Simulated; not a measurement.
The numbers below are computed, except where a source is named.
Pu VI, configuration [Rn] 5f2 7p1 (not the ground configuration). Level of theory: scalar-relativistic Kohn-Sham, PBEsol, spin-polarised, spherical densities, finite nucleus; open shells are filled with parallel spins first (spin-orbit coupling, left out, can overturn this in heavy ions); Fermi nuclear charge, rms radius 5.8948 fm (a radial shooting solver on a logarithmic mesh with Libxc functionals).

Normalised radial functions P(r) = r R(r), r in bohr:

r,6s up,5f up
0.001588,0.1005,0.0000
0.00217,0.1172,0.0000
0.002965,0.1326,0.0000
0.00405,0.1432,0.0000
0.005533,0.1438,0.0000
0.007559,0.1272,0.0001
0.01033,0.0855,0.0002
0.01411,0.0137,0.0005
0.01927,-0.0828,0.0016
0.02633,-0.1773,0.0047
0.03568,-0.2162,0.0127
0.04875,-0.1400,0.0329
0.0666,0.0647,0.0781
0.09099,0.2736,0.1660
0.1243,0.2467,0.3047
0.1698,-0.1054,0.4603
0.232,-0.4164,0.5278
0.3169,-0.1655,0.3674
0.433,0.4526,-0.0655
0.5915,0.5221,-0.6126
0.8081,-0.2571,-0.9783
1.104,-0.9902,-0.9776
1.496,-0.9479,-0.7002
2.044,-0.4498,-0.3489
2.793,-0.1057,-0.1128
3.815,-0.0108,-0.0208
5.212,-0.0004,-0.0017
7.12,0.0000,0.0000
9.728,0.0000,0.0000

6s up: eigenvalue -112.60 eV, 5 radial nodes at r = 0.0148, 0.0612, 0.157, 0.345, 0.742 bohr, <r> = 1.34 bohr, 90 % of the charge inside 1.88 bohr. 5f up: eigenvalue -67.992 eV, 1 radial node at r = 0.416 bohr, <r> = 1.14 bohr, 90 % of the charge inside 1.73 bohr.

The run behind this took 0.35 s of wall time on one thread (processor not recorded).
